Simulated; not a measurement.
A nudged elastic band was laid between two geometries of AlBH₄S₂ (8 atoms, charge 0, multiplicity 1).

All numbers below come from an electronic-structure code, RKS BLYP-D4/def2-SVP.

* movable images: 9
* climbing image: yes
* spring: 5.0 eV/Å²
* optimiser: quadratic models (default)
* start path: IDPP
* force threshold: 0.05 eV/Å
* iteration limit: 42
* end points: relaxed

First end point:

```xyz
8
Properties=species:S:1:pos:R:3
B -0.832 1.330 -0.298
Al 0.944 0.193 -0.360
S 1.117 -0.794 1.719
S 0.339 -2.185 0.246
H -0.855 2.541 -0.182
H -1.923 0.790 -0.246
H 2.219 0.117 -1.310
H -1.009 -1.993 0.431
```

Last end point:

```xyz
8
Properties=species:S:1:pos:R:3
B -0.822 1.344 -0.291
Al 0.941 0.187 -0.351
S 1.105 -0.822 1.718
S 0.327 -2.195 0.227
H -1.926 0.827 -0.261
H -0.822 2.553 -0.155
H 2.217 0.111 -1.300
H -1.021 -2.006 0.413
```

Question: Which bonds break or form, and what moves?

Answer: No bond is made or broken. The dihedral H5–B1–Al2–S3 goes from 104 to -70°. The two ends are copies of one structure, up to a mirror image or an exchange of like atoms.

Question: What energy profile does the band end with?

Answer: The forces met the threshold. The highest image is number 5 of 0 to 10, 0.084 eV above the ends, which have the same energy within 2 meV. A vibrational analysis at the climbing image gives one clearly imaginary mode, 125i cm⁻¹: a first-order saddle point.

```csv
image,path coordinate (Å),energy (eV),dihedral H5–B1–Al2–S3 (°)
0,0.00,0.000,104
1,0.49,0.012,126
2,0.97,0.034,150
3,1.46,0.055,173
4,1.94,0.072,-166
5,2.43,0.084,-147
6,2.85,0.080,-133
7,3.27,0.062,-119
8,3.69,0.035,-102
9,4.11,0.011,-86
10,4.53,0.000,-70
```

Question: What is the geometry of the highest image?

Answer: 
```xyz
8
Properties=species:S:1:pos:R:3
B -0.805 1.385 0.127
Al 0.990 0.234 0.100
S 1.017 -1.732 1.297
S 0.245 -2.031 -0.710
H -1.153 2.040 -0.838
H -1.577 1.393 1.068
H 2.387 0.614 -0.568
H -1.105 -1.904 -0.475
```

Question: What are the harmonic wavenumbers there?

Answer: 125i, 93, 135, 220, 371, 414, 443, 489, 521, 578, 649, 796, 817, 1119, 1871, 2468, 2482, 2565 cm⁻¹.

Run time: 3.9 min on 1 thread of Intel(R) Xeon(R) Platinum 8375C CPU @ 2.90GHz (Ice Lake) (shared host), peak memory 0.32 GiB.
